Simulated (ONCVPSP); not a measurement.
Cutoff test, bromine, ONCV

bromine (Br), optimised norm-conserving Vanderbilt (ONCV), made with ONCVPSP 4.0.1 (LDA (Perdew-Wang 92), scalar-relativistic). Core [Ar] 3d10, reference 4s2 4p5. Waves: 4s: rc 1.50 bohr, ncon 4, nbas 8, qcut 5 1/bohr, 2 projectors, debl 2 Ha; 4p: rc 1.40 bohr, ncon 4, nbas 8, qcut 6.9 1/bohr, local; d scattering state at 0.08 Ha: rc 1.40 bohr, ncon 4, nbas 8, qcut 5.9 1/bohr, 2 projectors, debl 3.6 Ha. Local part: the p channel. Core correction: Teter function, fcfact 1.75, rcfact 1.7.

Q: For each optimised wave give the share of its norm inside rc, the residual kinetic energy above qcut (Ha) and the cutoffs (Ha) for errors of 10, 1, 0.1 and 0.01 mHa per electron.

A:

```csv
wave,norm inside rc,residual KE,10 mHa,1 mHa,0.1 mHa,0.01 mHa
4s,0.435,1.2e-03,9.2,13.1,59.4,76.9
s projector 2,0.170,1.6e-03,10.0,13.9,63.4,105.8
4p,0.202,5.3e-05,4.3,12.7,17.2,95.3
d projector 1,0.004,7.8e-04,1.7,15.6,98.8,121.0
d projector 2,0.116,3.9e-01,128.1,156.8,200.8,not reached
```

The occupied waves need 13 Ha and 59 Ha for 1 and 0.1 mHa. Rows with under 1 % of the norm inside rc give no meaningful cutoff. The cutoffs count occupied waves only; projector 2 of the d channel, the hardest unoccupied one, needs 157 Ha at the loose tolerance. Note: ghosts flagged at negative energy: d at -229.7 eV; no localised positive-energy state flagged. A true bound ghost makes a file unfit for plane-wave use.

Run time: the ONCVPSP run behind this took 3.6 s on one thread (processor not recorded).
